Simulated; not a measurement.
# Cost against result

Saddle point of CH10N2Si, singlet (SiNH₅ ([NH2][SiH3]) + CH₅N ([CH3][NH2]) → CH₈N₂Si ([CH3][NH][SiH2][NH2]) + H₂; bonds formed: Si1–N7, H2–H6; bonds broken: Si1–H2, H6–N7), PBE0-D4/def2-TZVP structure:

```
14
angstrom
Si -1.0389 -0.1060 0.4642
H 0.2389 -1.1775 1.3993
H -1.8606 0.7485 -0.4756
H -1.9730 -1.2123 0.7931
N -0.4854 1.1349 1.4917
H 0.4662 -1.3008 0.2955
N 0.1634 -0.8022 -0.7752
C 1.1960 0.0941 -1.2812
H -0.9009 2.0510 1.4619
H 0.0475 0.9462 2.3225
H -0.2601 -1.3653 -1.5052
H 1.7083 0.5444 -0.4283
H 0.7714 0.8998 -1.8852
H 1.9269 -0.4547 -1.8777
```

Barriers are electronic and count from the start structure reached by relaxing down the imaginary mode.

Computed with an electronic-structure code (basis: as named in each row); correlated methods freeze the cores. B3LYP uses VWN-RPA correlation. Extrapolation: Hartree–Fock as exp(−7.88 √X), correlation as X^−2.97.

Times are rough, for one single point on 8 threads of a shared host (Arm Neoverse V1).

The estimate by CCSD(T) at an estimated basis limit (MP2 extrapolated from triple and quadruple zeta, plus CCSD(T) − MP2 in triple zeta) is 35.79 kcal/mol.

| method | basis | time (s) | barrier (kcal/mol) | method less estimate |
| --- | --- | --- | --- | --- |
| HF | STO-3G | under 1 | 79.72 | 43.92 |
| PBE-D4 | STO-3G | under 1 | 38.72 | 2.93 |
| SPW92 | def2-SVP | under 1 | 20.86 | -14.93 |
| B3LYP-D4 | 6-31G | under 1 | 37.47 | 1.68 |
| PBE0-D4 | def2-SVP | under 1 | 31.97 | -3.82 |
| PBE-D4 | def2-SVP | under 1 | 28.50 | -7.29 |
| SPW92 | def2-TZVPP | under 1 | 21.70 | -14.10 |
| PBE-D4 | def2-TZVPP | 1 | 28.90 | -6.89 |
| BLYP-D4 | def2-TZVPP | 1 | 32.49 | -3.31 |
| B3LYP-D4 | def2-TZVPP | 2 | 34.57 | -1.22 |
| BHLYP-D4 | def2-TZVPP | 2 | 38.32 | 2.52 |
| PBE0-D4 | def2-TZVPP | 2 | 31.66 | -4.13 |
| CAM-B3LYP-D4 | def2-TZVPP | 2 | 35.24 | -0.56 |
| wB97M-V | def2-SVP | 2 | 34.58 | -1.21 |
| r2SCAN-D4 | def2-TZVPP | 3 | 30.79 | -5.00 |
| r2SCAN0-D4 | def2-TZVPP | 3 | 32.86 | -2.93 |
| CCSD(T) | def2-SVP | 3 | 39.31 | 3.51 |
| B2PLYP | def2-TZVPP | 3 | 36.56 | 0.77 |
| PBE-QIDH | def2-TZVPP | 3 | 34.31 | -1.48 |
| RPA on PBE | def2-TZVPP | 3 | 37.27 | 1.48 |
| wB97X-V | def2-TZVPP | 4 | 35.69 | -0.11 |
| wB97M-V | def2-TZVPP | 5 | 34.97 | -0.82 |
| B97M-V | def2-TZVPP | 6 | 32.15 | -3.64 |
| MP2 | def2-QZVPP | 15 | 34.37 | -1.42 |
| CCSD(T) | def2-TZVPP | 99 | 36.53 | 0.73 |

All methods are single points on the PBE0-D4 structures.

T1 diagnostic: at most 0.011.

Labels in which every atom is bracketed show which atoms are joined, not bond orders.
